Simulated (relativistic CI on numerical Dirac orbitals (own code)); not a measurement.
**Radial parameters of Rg6+**

Calculated at this level of theory: Dirac-Coulomb-Breit CI, orbitals from a KLI potential per configuration, model QED, unscaled Slater integrals (own radial code, finite nucleus).

Slater integrals F^k, G^k are unscaled and averaged over j, outside the closed core [Xe] 4f14 5d10 5f14; ζ comes from projecting the Hamiltonian with its Breit term on Σ l·s of the shell.

- 6s2.6p6.6d5: F^2(6d,6d) = 70949, F^4(6d,6d) = 48430, ζ(6d) = 11331 cm⁻¹; <r>(6d) = 1.521, <r^2>(6d) = 2.595 (bohr units).
- 6s2.6p6.6d4.7s: F^2(6d,6d) = 71253, F^4(6d,6d) = 48647, ζ(6d) = 11631, G^2(6d,7s) = 36443 cm⁻¹; <r>(6d) = 1.514, <r^2>(6d) = 2.57, <r>(7s) = 1.987, <r^2>(7s) = 4.363 (bohr units).
- 6s2.6p6.6d4.6f: F^2(6d,6d) = 71611, F^4(6d,6d) = 48915, ζ(6d) = 11872, F^2(6d,6f) = 42813, F^4(6d,6f) = 26129, G^1(6d,6f) = 42061, G^3(6d,6f) = 26535, G^5(6d,6f) = 19145, ζ(6f) = 322.3 cm⁻¹; <r>(6d) = 1.506, <r^2>(6d) = 2.545, <r>(6f) = 2.417, <r^2>(6f) = 6.577 (bohr units).

Problem. Give the Racah parameters of the d shell in 6s2.6p6.6d5.

Solution. B = F²/49 − 5F⁴/441 = 899 cm⁻¹ and C = 35F⁴/441 = 3844 cm⁻¹.

Averages of the first 10 configurations, taken without configuration mixing, which lowers the lowest level and can move excited configurations by several eV; other configurations of the list can lie among them:

```json
{"Configuration": "6s2.6p6.6d5", "Parity": "even", "States": "252", "Average energy above the lowest level (eV)": "8.7"}
{"Configuration": "6s2.6p6.6d4.7s", "Parity": "even", "States": "420", "Average energy above the lowest level (eV)": "16.4"}
{"Configuration": "6s2.6p6.6d4.6f", "Parity": "odd", "States": "2940", "Average energy above the lowest level (eV)": "48.5"}
{"Configuration": "6s2.6p6.6d4.7p", "Parity": "odd", "States": "1260", "Average energy above the lowest level (eV)": "33.7"}
{"Configuration": "6s2.6p6.6d3.7s.7p", "Parity": "odd", "States": "1440", "Average energy above the lowest level (eV)": "42.0"}
{"Configuration": "6s2.6p5.6d6", "Parity": "odd", "States": "1260", "Average energy above the lowest level (eV)": "73.7"}
{"Configuration": "6s2.6p6.6d4.8s", "Parity": "even", "States": "420", "Average energy above the lowest level (eV)": "51.1"}
{"Configuration": "6s2.6p6.6d4.8p", "Parity": "odd", "States": "1260", "Average energy above the lowest level (eV)": "58.0"}
{"Configuration": "6s2.6p6.6d4.7f", "Parity": "odd", "States": "2940", "Average energy above the lowest level (eV)": "64.7"}
{"Configuration": "6s.6p6.6d6", "Parity": "even", "States": "420", "Average energy above the lowest level (eV)": "143.4"}
```

Run time: the run behind this took 2.3 s of wall time on one thread of Arm Neoverse V2. The host was shared, so the time is rough.
